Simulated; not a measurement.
All-electron atom: Sg4+ in [Rn] 5f14 6d2. Method: Dirac Kohn-Sham, LDA (Slater exchange, Perdew-Wang correlation), spin-unpolarised, spherical densities, finite nucleus; open shells fill j = l - 1/2 first; Fermi nuclear charge, rms radius 5.97 fm (estimated from 0.836 A^(1/3) + 0.57 fm); computed with a radial shooting solver on a logarithmic mesh with Libxc functionals.

Spin-orbit splittings of the eigenvalues, e(l+1/2) - e(l-1/2), with zeta = 2 splitting/(2l+1) and mean radii in bohr:

\begin{tabular}{lrrrrr}
shell & occ. & splitting (eV) & zeta (eV) & <r> j=l-1/2 & <r> j=l+1/2 \\ \hline
2p & 6 & 7962 & 5308 & 0.03524 & 0.04758 \\
3p & 6 & 1900 & 1267 & 0.1093 & 0.1313 \\
3d & 10 & 346.8 & 138.7 & 0.1122 & 0.1184 \\
4p & 6 & 529.4 & 352.9 & 0.2489 & 0.2900 \\
4d & 10 & 90.26 & 36.11 & 0.2822 & 0.2935 \\
4f & 14 & 25.91 & 7.403 & 0.2738 & 0.2792 \\
5p & 6 & 145.2 & 96.80 & 0.5175 & 0.6018 \\
5d & 10 & 21.09 & 8.435 & 0.6468 & 0.6740 \\
5f & 14 & 3.732 & 1.066 & 0.8489 & 0.8719 \\
6p & 6 & 25.82 & 17.22 & 1.174 & 1.412 \\
6d & 2 & 2.126 & 0.8504 & 1.839 & 1.926 \\
\end{tabular}

Run time: the calculation behind this took 0.27 s (wall time) on one thread (processor not recorded).
